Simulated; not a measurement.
Reactions of `C[SiH](F)P`.

Program: an electronic-structure code. Geometries: PBE0-D4/def2-TZVP. ΔE: electronic, gas phase. CBS: MP2 limit from def2 TZ/QZ plus the TZ coupled-cluster correction, frozen cores. This one scheme is used for every species. DFT in def2-TZVPP. Triplets are unrestricted, without spin–orbit coupling. Elements past krypton have def2 core potentials. For Sb, Te outer-core shells are correlated without core-valence functions, which leaves a few kJ/mol of doubt a bond. Each species was taken in one conformer, which may not be the lowest.

```csv
reaction,PBE0-D4 (eV),ωB97X-V (eV),PBE-D4 (eV),CCSD(T)/CBS(def2) (eV)
`C[SiH](F)P` + `N=C(F)F` → `FC(F)=NP` + `C[SiH2]F`,0.54,0.45,0.55,0.49
`C[SiH](F)P` + `CC[SiH2]CS` → `C[SiH](F)CS` + `CC[SiH2]P`,-0.11,-0.11,-0.11,-0.10
`C[SiH](F)P` + `NC[SiH2]F` → `C[Si](N)(F)P` + `C[SiH2]F`,-1.76,-1.75,-1.71,-1.80
`C[SiH](F)P` → `[CH2]` (triplet) + `F[SiH2]P`,5.04,5.15,5.13,5.05
`C[SiH](F)P` + SiH₄ → `F[SiH]([SiH3])P` + CH₄,-0.04,0.06,-0.09,0.06
`C[SiH](F)P` + H₂Te → `P[TeH]` + `C[SiH2]F`,-0.08,-0.08,-0.08,-0.14
`C[SiH](F)P` + `O[SiH](O)S` → `C[SiH](F)S[SiH](O)O` + PH₃,-0.66,-0.68,-0.64,-0.68
`C[SiH](F)P` + `[OH][SbH2]` → `P[O][SbH2]` + `C[SiH2]F`,0.43,0.29,0.46,0.32
```

Largest T1 diagnostic: 0.015, for `P[O][SbH2]`.

Wall-clock times of runs on species here: PBE0-D4/def2-TZVP vibrational analysis (17 runs), 1.5 s to 2.9 min each. They ran on 2 to 4 threads of various AMD EPYC and Arm Neoverse processors (where recorded). Some shared hosts; development build.
